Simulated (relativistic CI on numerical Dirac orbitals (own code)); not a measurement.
# Calculated levels, No XXX

Calculated at this level of theory: Dirac-Coulomb-Breit CI, orbitals from a KLI potential per configuration, model QED, unscaled Slater integrals (own radial code, finite nucleus).

Configuration list (outside the closed core [Kr] 4d10 4f14): 5s2.5p6.5d5, 5s2.5p6.5d4.5f, 5s2.5p5.5d6, 5s2.5p6.5d4.6p, 5s2.5p6.5d3.5f.6s, 5s2.5p6.5d3.6s.6p, 5s2.5p6.5d3.6s2, 5s2.5p6.5d2.5f.6s2, 5s2.5p6.5d2.6s2.6p, 5p6.5d7, 5p5.5d8. Double excitations out of closed p, d and f shells are left out; levels of such configurations are missing from the list, as are those of other unlisted configurations, and high levels can miss mixing partners.

The lowest level is 5s2.5p6.5d5 4P_5/2, with 25 % of that term; Hund's rules for 5s2.5p6.5d5 give 6S with J = 5/2, of which the calculation keeps J, while another term leads.

```csv
No.,Configuration,Term,J,E (eV),%,Next component (%)
1,5s2.5p6.5d5,4P,5/2,0.0000,25,25 2D
2,5s2.5p6.5d5,6S,5/2,17.0882,35,22 2F
3,5s2.5p6.5d5,4G,7/2,20.6715,32,24 2F
4,5s2.5p6.5d5,4D,3/2,21.0615,39,28 4P
5,5s2.5p6.5d5,2H,11/2,21.4268,44,32 4G
6,5s2.5p6.5d5,2G,9/2,22.7663,32,27 4G
7,5s2.5p6.5d5,2D,5/2,23.7554,34,26 4D
8,5s2.5p6.5d5,4P,1/2,24.6837,40,31 2S
9,5s2.5p6.5d5,2F,7/2,25.0584,40,34 2G
10,5s2.5p6.5d5,2D,3/2,29.7754,62,19 4F
11,5s2.5p6.5d5,6S,5/2,37.4646,35,27 2D
12,5s2.5p6.5d5,4D,7/2,40.1276,52,42 4G
13,5s2.5p6.5d5,4G,11/2,40.5845,50,49 2I
14,5s2.5p6.5d5,4G,9/2,41.0581,63,35 2G
15,5s2.5p6.5d5,4D,1/2,42.0120,78,17 2S
16,5s2.5p6.5d5,2I,13/2,42.4059,100,
17,5s2.5p6.5d5,4P,3/2,42.5540,53,35 4F
18,5s2.5p6.5d5,2F,5/2,42.9714,42,32 4D
19,5s2.5p6.5d5,2H,9/2,44.6976,52,47 4F
20,5s2.5p6.5d5,2G,7/2,45.4500,61,36 2F
21,5s2.5p6.5d5,4F,5/2,45.6390,65,26 2D
22,5s2.5p6.5d5,2D,3/2,46.0752,84,14 4D
23,5s2.5p6.5d5,4P,1/2,47.6250,45,40 2P
24,5s2.5p6.5d5,2G,7/2,47.8427,48,33 2F
25,5s2.5p6.5d5,2G,9/2,50.3200,80,11 2H
26,5s2.5p6.5d5,2P,3/2,54.4082,74,24 2D
27,5s2.5p6.5d5,2D,5/2,55.5061,79,10 4D
28,5s2.5p6.5d5,4P,5/2,60.8922,34,28 2F
29,5s2.5p6.5d5,2F,7/2,63.6267,29,27 4F
30,5s2.5p6.5d5,4D,3/2,64.3269,31,29 2D
```

Energies count from the lowest computed level.

The mean weight of the leading LS term, summed over parents, in these 30 levels is 51 %, and that of the leading jj configuration (from the same eigenvectors) 97 %, so jj coupling describes them better and the LS labels are nominal.

At this charge energies of transitions that change n are usually good to better than 1 %, and those within a shell (Δn = 0) to a few per cent. Terms inside the open d or f shell come out 10 to 20 % too wide with unscaled integrals.

LS names give the leading component of a level, which can be under half, so a name can repeat, a term be missing and a line seem to break the LS rules.

Time and hardware: the calculation behind this took 2.2 s on one thread of Arm Neoverse N1. The host was shared, so the time is rough.
